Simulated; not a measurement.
Species: nickel atom, Ni, charge 0, multiplicity 3.

Property: singlet-triplet gap (E(singlet) - E(triplet); the singlet is one closed-shell determinant, which may describe it poorly; each state is the SCF solution reached for its spin; for the singlet the Hartree-Fock reference is unstable and T1 is 0.032), in kcal/mol. Valence correlation only, unless marked. Open shells are spin-unrestricted. No spin-orbit coupling. Frozen are the shells of the preceding noble gas and the d and f shells that filled before the atom's block. No relativistic terms. The SCF solutions reached need not have the same 3d/4s configuration in every row: the two HF values differ by far more than this change of basis can explain, so differences between rows should not be read as basis or method effects alone.

| level | program | singlet-triplet gap (kcal/mol) |
|---|---|---|
| HF/def2-TZVPPD | unnamed code | 132.4 |
| HF/def2-QZVPPD | unnamed code | 100.7 |
| PBE/def2-TZVPD | unnamed code | 20.8 |
| r2SCAN/def2-TZVPD | unnamed code | 32.4 |
| B3LYP/def2-TZVPD | unnamed code | 31.8 |
| BHLYP/def2-TZVPD | unnamed code | 55.9 |
| wB97M-V/def2-TZVPD | unnamed code | 27.6 |
| wB97X-V/def2-TZVPD | unnamed code | 28.5 |
| MP2/def2-QZVPPD | unnamed code | 2.4 |
| SCS-MP2/def2-SVPD | unnamed code | 75.8 |
| SCS-MP2/def2-QZVPPD | unnamed code | 13.7 |
| CCSD/def2-SVPD | unnamed code | 64.4 |
| CCSD/def2-QZVPPD | unnamed code | 48.7 |
| CCSD(T)/def2-SVPD | unnamed code | 56.2 |

The program is a first-principles code.
